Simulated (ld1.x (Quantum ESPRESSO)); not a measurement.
**Plane-wave convergence, TM potential for rhenium (Re)**

rhenium, norm-conserving Troullier–Martins (Kleinman–Bylander form), made with ld1.x (Quantum ESPRESSO) 7.5 (PBEsol, scalar-relativistic). Core [Xe] 4f14, reference 5d5 6s1.75 6p0.25. Waves: 6s (bound): rc 2.20 bohr; 6p (bound): rc 2.55 bohr; 5d (bound): rc 2.35 bohr; 5f channel at 0.2 Ry: rc 1.95 bohr. Local part: all-electron potential smoothed inside 2.25 bohr (lloc = -2). Core correction: a·sin(br)/r model core, default radius (core density twice the valence density).

The pseudo-atom Hamiltonian at the reference potential is diagonalised in spherical Bessel functions j_l(qr) that vanish at 20 bohr, with q² up to the cutoff. All-electron valence levels (Ry): 6s -0.4622, 6p -0.1118, 5d -0.4269.

How do the lowest levels (Ry) of each channel move with the cutoff, and are there ghosts?

```json
{"cutoff (Ry)": "8", "s #1": "-0.4554", "p #1": "-0.1070", "d #1": "-0.0716", "f #1": "0.0978", "f #2": "0.2219", "Σ f·Δε (mRy)": "1789.8"}
{"cutoff (Ry)": "10", "s #1": "-0.4561", "p #1": "-0.1078", "d #1": "-0.1455", "f #1": "0.0978", "f #2": "0.2219", "Σ f·Δε (mRy)": "1418.7"}
{"cutoff (Ry)": "12", "s #1": "-0.4582", "p #1": "-0.1094", "d #1": "-0.2259", "f #1": "0.0978", "f #2": "0.2219", "Σ f·Δε (mRy)": "1012.6"}
{"cutoff (Ry)": "15", "s #1": "-0.4602", "p #1": "-0.1112", "d #1": "-0.2993", "f #1": "0.0978", "f #2": "0.2219", "Σ f·Δε (mRy)": "641.8"}
{"cutoff (Ry)": "18", "s #1": "-0.4613", "p #1": "-0.1115", "d #1": "-0.3764", "f #1": "0.0978", "f #2": "0.2219", "Σ f·Δε (mRy)": "253.9"}
{"cutoff (Ry)": "21", "s #1": "-0.4613", "p #1": "-0.1116", "d #1": "-0.4042", "f #1": "0.0978", "f #2": "0.2219", "Σ f·Δε (mRy)": "114.9"}
{"cutoff (Ry)": "30", "s #1": "-0.4618", "p #1": "-0.1117", "d #1": "-0.4255", "f #1": "0.0978", "f #2": "0.2219", "Σ f·Δε (mRy)": "7.5"}
{"cutoff (Ry)": "35", "s #1": "-0.4621", "p #1": "-0.1118", "d #1": "-0.4267", "f #1": "0.0978", "f #2": "0.2219", "Σ f·Δε (mRy)": "1.0"}
{"cutoff (Ry)": "40", "s #1": "-0.4621", "p #1": "-0.1118", "d #1": "-0.4268", "f #1": "0.0978", "f #2": "0.2219", "Σ f·Δε (mRy)": "0.6"}
{"cutoff (Ry)": "45", "s #1": "-0.4621", "p #1": "-0.1118", "d #1": "-0.4268", "f #1": "0.0978", "f #2": "0.2219", "Σ f·Δε (mRy)": "0.5"}
{"cutoff (Ry)": "50", "s #1": "-0.4622", "p #1": "-0.1118", "d #1": "-0.4269", "f #1": "0.0978", "f #2": "0.2219", "Σ f·Δε (mRy)": "0.3"}
{"cutoff (Ry)": "400", "s #1": "-0.4622", "p #1": "-0.1118", "d #1": "-0.4269", "f #1": "0.0978", "f #2": "0.2219", "Σ f·Δε (mRy)": "0.0"}
```

Result: no extra level below or beside the all-electron valence levels (s, p, d, f tested); 10 mRy is reached at 30 Ry and 1 mRy at 40 Ry.

Run time: the run behind this took 1.5 s of wall time on one thread (processor not recorded).
